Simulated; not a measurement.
Values are calculated unless marked as measured or tabulated.
Species: Ac. Configuration: [Rn] 7s2 7p1 (not the ground configuration). Level of theory: Dirac Kohn-Sham, BLYP, spin-unpolarised, spherical densities, point nucleus; open shells fill j = l - 1/2 first (a radial shooting solver on a logarithmic mesh with Libxc functionals).

Unscreened Slater integrals over Kohn-Sham orbitals (cm^-1). Large and small components are both included. Empty in this configuration: 6d3/2.

F0(7p1/2,7p1/2): 36789
F0(7p1/2,7s1/2): 40942
G1(7p1/2,7s1/2): 25415
F0(7p1/2,6p3/2): 46411
G2(7p1/2,6p3/2): 2677.5
F0(7p1/2,6p1/2): 46895
G0(7p1/2,6p1/2): 1697.3
F0(7p1/2,6d3/2): 43564
G1(7p1/2,6d3/2): 14117
F0(7s1/2,7s1/2): 47478
F0(7s1/2,6p3/2): 57965
G1(7s1/2,6p3/2): 6672.3
F0(7s1/2,6p1/2): 58839
G1(7s1/2,6p1/2): 4176.6
F0(7s1/2,6d3/2): 52489
G2(7s1/2,6d3/2): 20087
F0(6p3/2,6p3/2): 97131
F2(6p3/2,6p3/2): 53023
F0(6p3/2,6p1/2): 102660
G2(6p3/2,6p1/2): 53431
F0(6p3/2,6d3/2): 73387
F2(6p3/2,6d3/2): 34014
G1(6p3/2,6d3/2): 37322
G3(6p3/2,6d3/2): 23203
F0(6p1/2,6p1/2): 109690
F0(6p1/2,6d3/2): 75357
G1(6p1/2,6d3/2): 29476
F0(6d3/2,6d3/2): 61818
F2(6d3/2,6d3/2): 32022

Time and hardware: the calculation behind this took 0.22 s of wall time on one thread (processor not recorded).
